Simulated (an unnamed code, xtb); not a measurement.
One start relaxed at several levels (xtb for GFN2-xTB, else the unnamed code in def2-TZVP with def2 ECPs; the unnamed code runs restricted): Mo(O)3 (intended: SMILES [O]=[Mo](=[O])=[O]), every atom displaced at random, sigma 0.40 A.

```xyz
4

Mo    -0.0754    -0.2057    -0.0689
O      1.2817    -0.6384     0.5627
O     -1.5317    -0.6666    -0.8258
O      0.3253     1.5106     0.3321
```
Charge 0, spin multiplicity 1.

Bonds are judged by distance (1.2 times the sum of covalent radii, 1.32 for bridging hydrogen, 1.5 where pieces are held stiffly; atoms across a flat four-ring of two O, N, S or halogen bridges, and doubly bridged s-block atoms, are not joined).

```csv
level,first stationary point,lowering from it (kcal/mol),final structure,point group,Mo–O bonds (Å),lowest mode (cm⁻¹),"rough cost (core-s, shared machine)"
GFN2-xTB,minimum,0.0,same bonds,C3v,1.657,199,-
PBE,minimum,0.0,same bonds,C3v,1.717,266,50
B3LYP (VWN5),minimum,0.0,same bonds,C3v,___,___,100
```

Question: Estimate the withheld B3LYP (VWN5) entries.

Answer: 
- B3LYP (VWN5), Mo–O bonds (Å): 1.706
- B3LYP (VWN5), lowest mode (cm⁻¹): 250
